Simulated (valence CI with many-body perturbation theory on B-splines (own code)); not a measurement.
## Lr87+: E2, M1, M2 decay

Calculated by relativistic CI+MBPT: six valence electrons over a frozen Dirac-Fock core [Ne], radial functions for each j: 9 s, 9 p, 8 d, 6 f, 3 g, 1 h, with the one-electron correlation potential Σ1 (screened to all orders), the two-electron term Σ2, the three-electron term Σ3, Breit, model QED; selected single and double excitations, second order for the rest, scaled by the run's own slope (own B-spline code, finite nucleus).

The last digits are not significant, and no measured levels were compared; by estimate large intervals hold to a few tenths of a per cent, small ones and those within an open d or f shell to about a per cent. Among the levels kept, up to 1400 cm⁻¹ of a level comes from second order outside the variational space, and about a tenth of that is noise between levels of different J, which matters for small intervals.

Lines 1 to 40 of 40 in falling wavelength, among levels below 21161 × 10³ cm⁻¹, chosen from the decays that carry over 1 % of a level's rate. Wavelengths and rates use the calculated energies. Electric multipoles are in the length gauge with retardation, E1 and E2 with the static RPA response of the core. M1 uses the relativistic operator with retardation. S is in atomic units (e²a₀⁴ for E2 and M2, e²a₀⁶ for E3), for M1 in squared Bohr magnetons. Weak lines are less certain than strong ones. Lines between different terms over intervals too small for the method are left out, as are lines whose strength nearly cancels. The highest levels of a list are the least certain.

Levels are named by their leading jj configuration (3d3/2^4 stands for four electrons in 3d with j = 3/2), which in mixed levels can hold well under half, so a name can repeat and another be missing. Letters in brackets count levels of one name in rising energy.

```csv
λ vac (nm),Upper,Lower,Type,A (s⁻¹),S (a.u.)
2189,(3s^2 3p1/2^2 3p3/2 3d3/2) J=0,(3s^2 3p1/2^2 3p3/2 3d3/2) J=1,M1,2.95e+00,1.15e+00
83.83,(3s^2 3p1/2^2 3p3/2 3d3/2) J=0,(3s^2 3p1/2^2 3p3/2 3d3/2) J=2,E2,5.13e-01,1.89e-04
40.43,(3s^2 3p1/2^2 3p3/2^2) J=0,(3s^2 3p1/2^2 3p3/2^2) J=2,E2,2.76e+01,2.66e-04
3.451,(3s^2 3p1/2^2 3p3/2 3d5/2) J=4,(3s^2 3p1/2^2 3p3/2 3d3/2) J=3,M1,2.64e+08,3.62e+00
3.284,(3s^2 3p1/2^2 3p3/2 3d3/2) J=0,(3s^2 3p1/2^2 3p3/2^2) J=2,M2,4.10e-01,1.40e-11
0.6939,(3s^2 3p1/2 3p3/2^2 3d5/2) J=4 [a],(3s^2 3p1/2^2 3p3/2 3d5/2) J=3,M1,1.58e+10,1.76e+00
0.6936,(3s^2 3p1/2 3p3/2^2 3d5/2) J=3,(3s^2 3p1/2^2 3p3/2 3d5/2) J=3,M1,6.46e+09,5.59e-01
0.6895,(3s^2 3p1/2 3p3/2^2 3d5/2) J=0,(3s^2 3p1/2^2 3p3/2 3d5/2) J=1,M1,8.51e+09,1.03e-01
0.6870,(3s^2 3p1/2 3p3/2^2 3d5/2) J=4 [b],(3s^2 3p1/2^2 3p3/2 3d5/2) J=3,M1,3.66e+09,3.96e-01
0.6870,(3s^2 3p1/2 3p3/2^2 3d5/2) J=4 [b],(3s^2 3p1/2^2 3p3/2 3d5/2) J=3,E2,3.93e+08,4.83e-05
0.6857,(3s^2 3p1/2 3p3/2^2 3d5/2) J=5,(3s^2 3p1/2^2 3p3/2 3d5/2) J=3,E2,1.62e+09,2.42e-04
0.6838,(3s^2 3p1/2 3p3/2^2 3d5/2) J=3,(3s^2 3p1/2^2 3p3/2 3d5/2) J=2,M1,2.54e+10,2.11e+00
0.6817,(3s^2 3p1/2 3p3/2^2 3d3/2) J=2 [a],(3s^2 3p1/2^2 3p3/2 3d3/2) J=1,M1,7.88e+09,4.63e-01
0.6816,(3s^2 3p1/2 3p3/2^3) J=1,(3s^2 3p1/2^2 3p3/2^2) J=0,M1,1.70e+10,5.99e-01
0.6814,(3s^2 3p1/2 3p3/2^2 3d3/2) J=2 [a],(3s^2 3p1/2^2 3p3/2 3d3/2) J=3,M1,6.78e+09,3.98e-01
0.6810,(3s^2 3p1/2 3p3/2^2 3d5/2) J=2,(3s^2 3p1/2^2 3p3/2 3d5/2) J=1,M1,2.79e+10,1.63e+00
0.6808,(3s^2 3p1/2 3p3/2^2 3d3/2) J=0,(3s^2 3p1/2^2 3p3/2 3d3/2) J=1,M1,5.13e+10,6.00e-01
0.6786,(3s^2 3p1/2 3p3/2^2 3d5/2) J=4 [a],(3s^2 3p1/2^2 3p3/2 3d5/2) J=4,M1,3.49e+10,3.63e+00
0.6786,(3s^2 3p1/2 3p3/2^2 3d5/2) J=4 [a],(3s^2 3p1/2^2 3p3/2 3d5/2) J=4,E2,1.04e+09,1.20e-04
0.6783,(3s^2 3p1/2 3p3/2^2 3d5/2) J=3,(3s^2 3p1/2^2 3p3/2 3d5/2) J=4,M1,1.21e+10,9.79e-01
0.6783,(3s^2 3p1/2 3p3/2^2 3d5/2) J=3,(3s^2 3p1/2^2 3p3/2 3d5/2) J=4,E2,1.59e+09,1.43e-04
0.6775,(3s^2 3p1/2 3p3/2^2 3d3/2) J=3 [a],(3s^2 3p1/2^2 3p3/2 3d3/2) J=3,M1,3.08e+10,2.49e+00
0.6774,(3s^2 3p1/2 3p3/2^2 3d5/2) J=4 [b],(3s^2 3p1/2^2 3p3/2 3d5/2) J=2,E2,2.37e+09,2.71e-04
0.6769,(3s^2 3p1/2 3p3/2^3) J=2,(3s^2 3p1/2^2 3p3/2^2) J=0,E2,1.46e+09,9.24e-05
0.6764,(3s^2 3p1/2 3p3/2^2 3d3/2) J=2 [a],(3s^2 3p1/2^2 3p3/2 3d3/2) J=2,M1,2.69e+10,1.55e+00
0.6755,(3s^2 3p1/2 3p3/2^2 3d3/2) J=0,(3s^2 3p1/2^2 3p3/2 3d3/2) J=2,E2,1.50e+09,1.88e-05
0.6744,(3s^2 3p1/2 3p3/2^2 3d3/2) J=4,(3s^2 3p1/2^2 3p3/2 3d3/2) J=3,M1,8.59e+09,8.79e-01
0.6744,(3s^2 3p1/2 3p3/2^2 3d3/2) J=4,(3s^2 3p1/2^2 3p3/2 3d3/2) J=3,E2,3.74e+09,4.19e-04
0.6739,(3s^2 3p1/2 3p3/2^2 3d5/2) J=1,(3s^2 3p1/2^2 3p3/2 3d5/2) J=2,M1,3.48e+10,1.19e+00
0.6721,(3s^2 3p1/2 3p3/2^2 3d5/2) J=4 [b],(3s^2 3p1/2^2 3p3/2 3d5/2) J=4,M1,6.22e+09,6.30e-01
0.6721,(3s^2 3p1/2 3p3/2^2 3d5/2) J=4 [b],(3s^2 3p1/2^2 3p3/2 3d5/2) J=4,E2,2.22e+09,2.44e-04
0.6708,(3s^2 3p1/2 3p3/2^2 3d5/2) J=5,(3s^2 3p1/2^2 3p3/2 3d5/2) J=4,M1,8.69e+09,1.07e+00
0.6708,(3s^2 3p1/2 3p3/2^2 3d5/2) J=5,(3s^2 3p1/2^2 3p3/2 3d5/2) J=4,E2,3.38e+09,4.50e-04
0.6703,(3s^2 3p1/2 3p3/2^3) J=1,(3s^2 3p1/2^2 3p3/2^2) J=2,M1,4.42e+10,1.48e+00
0.6703,(3s^2 3p1/2 3p3/2^3) J=1,(3s^2 3p1/2^2 3p3/2^2) J=2,E2,3.82e+09,1.39e-04
0.6694,(3s^2 3p1/2 3p3/2^2 3d3/2) J=4,(3s^2 3p1/2^2 3p3/2 3d3/2) J=2,E2,1.63e+09,1.77e-04
0.6658,(3s^2 3p1/2 3p3/2^3) J=2,(3s^2 3p1/2^2 3p3/2^2) J=2,M1,2.66e+10,1.46e+00
0.6658,(3s^2 3p1/2 3p3/2^3) J=2,(3s^2 3p1/2^2 3p3/2^2) J=2,E2,5.43e+09,3.17e-04
0.6648,(3s^2 3p1/2 3p3/2^2 3d5/2) J=2,(3s^2 3p1/2^2 3p3/2 3d5/2) J=2,M1,5.98e+09,3.26e-01
0.6597,(3s^2 3p1/2 3p3/2^2 3d5/2) J=2,(3s^2 3p1/2^2 3p3/2 3d5/2) J=4,E2,3.22e+09,1.80e-04
```

Run time: the run behind this needed 8.7 min on one thread of Intel Xeon at 2.3 GHz. The host was shared, so the time is rough.
